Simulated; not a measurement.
The polonium ion Po34+, 50 electrons, occupied as [Kr] 4d10 4f4 (the NIST ground configuration).

Method: Dirac Kohn-Sham, exchange-only PBE, spin-unpolarised, spherical densities, finite nucleus; open shells fill j = l - 1/2 first; Fermi nuclear charge, rms radius 5.5628 fm; computed with a radial shooting solver on a logarithmic mesh with Libxc functionals.

Energy parts (hartree):
part                   energy
total             -21619.2188
kinetic            25473.6846
electron-nucleus  -52507.4895
Hartree             5766.7291
exchange            -352.1430

Orbitals (lengths in bohr, moments of r in powers of bohr; r(90%) holds 90 % of the orbital's charge):
1s1/2: occ. 2; eigenvalue (hartree) -3465.859; r(90%) 0.0285; small-component weight 1.03e-01
2s1/2: occ. 2; eigenvalue (hartree) -663.3870; r(90%) 0.102; small-component weight 2.39e-02
2p1/2: occ. 2; eigenvalue (hartree) -639.7782; r(90%) 0.0887; small-component weight 2.40e-02
2p3/2: occ. 4; eigenvalue (hartree) -549.5238; r(90%) 0.101; small-component weight 2.10e-02
3s1/2: occ. 2; eigenvalue (hartree) -196.1167; r(90%) 0.247; small-component weight 8.14e-03
3p1/2: occ. 2; eigenvalue (hartree) -185.4393; r(90%) 0.238; small-component weight 8.09e-03
3p3/2: occ. 4; eigenvalue (hartree) -164.9924; r(90%) 0.261; small-component weight 7.22e-03
3d3/2: occ. 4; eigenvalue (hartree) -147.5281; r(90%) 0.235; small-component weight 7.09e-03
3d5/2: occ. 6; eigenvalue (hartree) -143.2091; r(90%) 0.241; small-component weight 6.86e-03
4s1/2: occ. 2; eigenvalue (hartree) -77.57346; r(90%) 0.504; small-component weight 3.15e-03
4p1/2: occ. 2; eigenvalue (hartree) -72.87004; r(90%) 0.506; small-component weight 3.07e-03
4p3/2: occ. 4; eigenvalue (hartree) -67.08045; r(90%) 0.544; small-component weight 2.77e-03
4d3/2: occ. 4; eigenvalue (hartree) -59.46823; r(90%) 0.546; small-component weight 2.60e-03
4d5/2: occ. 6; eigenvalue (hartree) -58.30514; r(90%) 0.557; small-component weight 2.53e-03
4f5/2: occ. 4; eigenvalue (hartree) -48.79676; r(90%) 0.537; small-component weight 2.25e-03
4f7/2: occ. 0; eigenvalue (hartree) -48.47640; r(90%) 0.541; small-component weight 2.22e-03
5s1/2: occ. 0; eigenvalue (hartree) -40.55321; r(90%) 0.898; small-component weight 1.43e-03
5p1/2: occ. 0; eigenvalue (hartree) -38.44271; r(90%) 0.916; small-component weight 1.38e-03
5p3/2: occ. 0; eigenvalue (hartree) -36.32395; r(90%) 0.967; small-component weight 1.29e-03

The highest occupied level is 4f5/2 at -1327.8 eV. For comparison, the ionisation energy in NIST's Atomic Spectra Database is 1380 eV (theoretical). In exact Kohn-Sham theory the highest level is minus the ionisation energy; the functional's error, spin-orbit coupling or QED terms that a run lacks, the filling of open shells and the uncertainty of a tabulated value can all part the two. Summed over all electrons, <r^2> = 4.003 bohr^2, which gives a Langevin (diamagnetic) susceptibility term of -3.17 x 10^-6 cm^3/mol. The electron density at the nucleus is 3.213e+06 e/bohr^3. The density falls to 0.001 e/bohr^3 at r = 1.10 bohr.

Beside tabulated values, note that spin-unpolarised runs miss the spin-polarisation part of the exchange energy of open shells.

The run behind this took 0.1 s of wall time on one thread (processor not recorded).
